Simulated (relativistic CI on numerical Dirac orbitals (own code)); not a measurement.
Radial Dirac CI calculation of Th LXXX.

Command:

```sh
python run_levels.py task.json out
```

Input:

```
atom Th  Z=90  charge=79  electrons=11
nucleus A=232  rms_radius_fm=5.7848
hamiltonian dirac-coulomb  breit=on  qed=on  c_scale=1
orbitals kli  potential=per-configuration
slater_scale 1
correlation none
mixing on
grid step=0.0125 r_max=2
scf mixing=0.05 start=previous max_iterations=150 tolerance=2e-08 node_fill=0.2
configurations
  [Ne] 3s
  [Ne] 3p
  [Ne] 3d
end
```

Output:

```
SCF 1: [Ne] 3s
 iter      energy (Ha)   residual   last orbital (Ha)
    1    -17651.410099   3.98e+00   -412.40800
    2    -17654.513816   3.76e+00   -413.00191
    3    -17682.294558   3.71e-02   -423.91026
    4    -17682.294729   3.46e-02   -423.89697
    5    -17682.294353   2.01e-04   -423.70199
    6    -17682.294352   1.90e-04   -423.70196
    7    -17682.294338   3.40e-07   -423.70161
    8    -17682.294338   3.27e-07   -423.70161
    9    -17682.294339   6.19e-10   -423.70161
SCF 2: [Ne] 3p
 iter      energy (Ha)   residual   last orbital (Ha)
    1    -17650.276602   1.52e-02   -379.88438
    2    -17650.276606   1.44e-02   -379.87955
    3    -17650.276413   2.13e-04   -379.78997
    4    -17650.276413   2.01e-04   -379.78999
    5    -17650.276412   1.68e-06   -379.79026
    6    -17650.276412   1.59e-06   -379.79026
    7    -17650.276412   2.89e-09   -379.79026
SCF 3: [Ne] 3d
 iter      energy (Ha)   residual   last orbital (Ha)
    1    -17624.738634   1.73e-02   -363.01305
    2    -17624.738661   1.65e-02   -363.02474
    3    -17624.738436   3.41e-04   -363.24716
    4    -17624.738437   3.24e-04   -363.24731
    5    -17624.738445   5.65e-06   -363.25000
    6    -17624.738445   5.34e-06   -363.25000
    7    -17624.738445   9.19e-09   -363.25001
orbital energies (Ha): 1s -4322.9289  2s -1025.6867  2p1/2 -1003.3767  2p3/2 -873.5121  3s -423.7016
configuration averages (Ha): Dirac-Coulomb, Breit, QED
  3s                          -17682.294339   25.624080   23.285904
  3p                          -17650.276412   25.708237   22.940437
  3d                          -17624.738445   25.394206   22.871783
levels: no., configuration, term, J, E (cm-1), weight
   1 3s                     2S   1/2              0.0  1.00
   2 3p                     2P*  1/2        1778780.4  1.00
   3 3p                     2P*  3/2        9565242.2  1.00
   4 3d                     2D   3/2       11483689.8  1.00
   5 3d                     2D   5/2       13162020.7  1.00
lowest total energy -17633.384354 Ha
end: converged
```

Against the reference input this run has: SCF mixing 0.05, start potential previous, node fill of the KLI weights 0.2. The reference run ends at -17633.368682 Ha with Breit and QED terms.
